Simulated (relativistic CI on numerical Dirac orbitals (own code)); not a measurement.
**Energy levels of Ts XCI**

Calculated at this level of theory: Dirac-Coulomb-Breit CI, orbitals from a KLI potential per configuration, a model potential for QED, unscaled Slater integrals (own radial code, finite nucleus).

Configurations in the expansion (outside the closed core [Ne]): 3s2.3p6.3d9, 3s2.3p5.3d10, 3s.3p6.3d10, 3s2.3p6.3d8.4s, 3s2.3p6.3d8.4p, 3s2.3p6.3d8.4d, 3s2.3p4.3d10.4s, 3s2.3p5.3d9.4s, 3s2.3p6.3d7.4s2, 3s2.3p6.3d8.4f, 3s2.3p4.3d10.4p, 3s2.3p6.3d7.4s.4p, 3s2.3p5.3d9.4p, 3s2.3p4.3d10.4d, 3s2.3p6.3d7.4s.4d, 3s2.3p6.3d8.5s. Levels of other configurations are missing.

| No. | Configuration | Term | J | E (eV) | % | Next component (%) | Lifetime (s) |
| --- | --- | --- | --- | --- | --- | --- | --- |
| 41 | 3s2.3p5.3d9.4s | 2P° | 1/2 | 5599.48 | 79 | 11 4P° | 8.95e-14 |
| 42 | 3s2.3p5.3d9.4s | 2P° | 3/2 | 5600.54 | 64 | 26 4P° | 4.50e-15 |
| 43 | 3s2.3p6.3d8.4p | 4G° | 5/2 | 5646.61 | 47 | 38 2F° | 3.45e-14 |
| 44 | 3s2.3p6.3d8.4p | 2D° | 3/2 | 5657.60 | 43 | 30 4F° | 5.76e-15 |
| 45 | 3s2.3p6.3d8.4p | 2P° | 1/2 | 5697.48 | 55 | 32 4D° | 1.19e-14 |
| 46 | 3s2.3p5.3d9.4p | 4D | 7/2 | 5736.65 | 54 | 25 4F | 2.49e-13 |
| 47 | 3s2.3p5.3d9.4p | 2G | 9/2 | 5739.58 | 44 | 31 4G | 2.21e-13 |
| 48 | 3s2.3p5.3d9.4p | 2P | 3/2 | 5756.63 | 31 | 27 2D | 1.07e-13 |
| 49 | 3s2.3p5.3d9.4p | 2F | 5/2 | 5757.10 | 39 | 30 2D | 1.18e-13 |
| 50 | 3s2.3p6.3d8.4p | 4G° | 11/2 | 5780.90 | 82 | 18 2H° | 2.16e-14 |
| 51 | 3s2.3p5.3d9.4p | 4P | 5/2 | 5781.50 | 34 | 27 2D | 7.22e-14 |
| 52 | 3s2.3p5.3d9.4p | 2F | 7/2 | 5786.53 | 39 | 24 4F | 5.51e-14 |
| 53 | 3s2.3p6.3d8.4p | 4F° | 9/2 | 5788.48 | 56 | 38 2G° | 2.06e-14 |
| 54 | 3s2.3p6.3d8.4p | 2F° | 7/2 | 5791.34 | 52 | 32 4D° | 1.11e-14 |
| 55 | 3s2.3p6.3d8.4p | 2D° | 5/2 | 5792.90 | 56 | 22 2F° | 9.77e-15 |
| 56 | 3s2.3p6.3d8.4p | 2D° | 5/2 | 5803.22 | 55 | 25 4P° | 1.06e-14 |
| 57 | 3s2.3p6.3d8.4p | 2F° | 7/2 | 5805.84 | 47 | 43 4D° | 2.05e-14 |
| 58 | 3s2.3p5.3d9.4p | 2D | 3/2 | 5806.92 | 55 | 18 2P | 8.26e-14 |
| 59 | 3s2.3p5.3d9.4p | 2P | 1/2 | 5807.51 | 43 | 27 2S | 7.64e-14 |
| 60 | 3s2.3p6.3d8.4p | 2P° | 1/2 | 5810.03 | 60 | 24 2S° | 1.91e-14 |
| 61 | 3s2.3p6.3d8.4p | 2P° | 3/2 | 5811.29 | 51 | 27 2D° | 9.12e-15 |
| 62 | 3s2.3p6.3d8.4p | 2P° | 3/2 | 5846.62 | 58 | 14 2D° | 1.67e-14 |
| 63 | 3s2.3p6.3d8.4d | 2H | 11/2 | 6070.50 | 46 | 29 4H | 1.93e-14 |
| 64 | 3s2.3p6.3d8.4d | 4P | 5/2 | 6072.73 | 38 | 27 4D | 1.62e-14 |
| 65 | 3s2.3p6.3d8.4d | 4F | 7/2 | 6075.64 | 30 | 27 4D | 1.73e-14 |
| 66 | 3s2.3p6.3d8.4d | 2G | 9/2 | 6077.35 | 32 | 30 4G | 1.86e-14 |
| 67 | 3s2.3p6.3d8.4d | 2F | 5/2 | 6090.38 | 41 | 20 2D | 1.79e-14 |
| 68 | 3s2.3p6.3d8.4d | 2D | 3/2 | 6091.29 | 43 | 22 4D | 1.73e-14 |
| 69 | 3s2.3p6.3d8.4d | 2G | 7/2 | 6093.80 | 41 | 28 2F | 1.91e-14 |
| 70 | 3s2.3p6.3d8.4d | 4P | 1/2 | 6099.24 | 36 | 34 2P | 1.75e-14 |
| 71 | 3s2.3p6.3d8.4d | 2D | 3/2 | 6133.93 | 62 | 21 4F | 1.85e-14 |
| 72 | 3s2.3p5.3d9.4s | 4D° | 5/2 | 6138.39 | 42 | 28 2D° | 3.57e-14 |
| 73 | 3s2.3p5.3d9.4s | 4D° | 3/2 | 6140.88 | 38 | 32 2D° | 5.54e-15 |
| 74 | 3s2.3p5.3d9.4s | 4P° | 1/2 | 6153.34 | 77 | 19 4D° | 7.57e-14 |
| 75 | 3s2.3p5.3d9.4s | 2F° | 7/2 | 6153.69 | 55 | 40 4F° | 8.71e-14 |
| 76 | 3s2.3p5.3d9.4s | 4P° | 3/2 | 6157.54 | 36 | 34 2D° | 5.61e-15 |
| 77 | 3s2.3p5.3d9.4s | 2F° | 5/2 | 6158.39 | 68 | 25 4F° | 3.01e-15 |
| 78 | 3s2.3p5.3d9.4s | 2P° | 1/2 | 6162.09 | 71 | 22 4D° | 2.89e-15 |
| 79 | 3s2.3p6.3d8.4d | 4H | 13/2 | 6293.01 | 82 | 18 2I | 3.91e-13 |
| 80 | 3s2.3p6.3d8.4d | 2P | 3/2 | 6295.13 | 53 | 26 2D | 3.29e-13 |
| 81 | 3s2.3p6.3d8.4d | 2F | 7/2 | 6296.02 | 53 | 31 4D | 4.03e-13 |
| 82 | 3s2.3p6.3d8.4d | 4G | 11/2 | 6299.07 | 64 | 33 2H | 3.90e-13 |
| 83 | 3s2.3p6.3d8.4d | 2G | 9/2 | 6304.64 | 46 | 46 4F | 3.01e-13 |
| 84 | 3s2.3p6.3d8.4d | 2D | 5/2 | 6309.92 | 53 | 20 2F | 3.20e-13 |
| 85 | 3s2.3p6.3d8.4d | 2F | 7/2 | 6315.30 | 54 | 29 4D | 3.34e-13 |

Energies count from the lowest computed level; ° marks odd parity; lifetimes are radiative, by E1, M1, E2, M2 decay to levels of this space only.

The mean weight of the leading LS term, summed over parents, in these 45 levels is 51 %, and that of the leading jj configuration (from the same eigenvectors) 99 %, so jj coupling describes them better and the LS labels are nominal.

At this charge energies of transitions that change n are usually good to better than 1 %, and those within a shell (Δn = 0) to a few per cent.

LS names give the leading component of a level, which can be under half, so a name can repeat, a term be missing and a line seem to break the LS rules.

The calculation behind this took 1.1 s of wall time on one thread (processor not recorded).
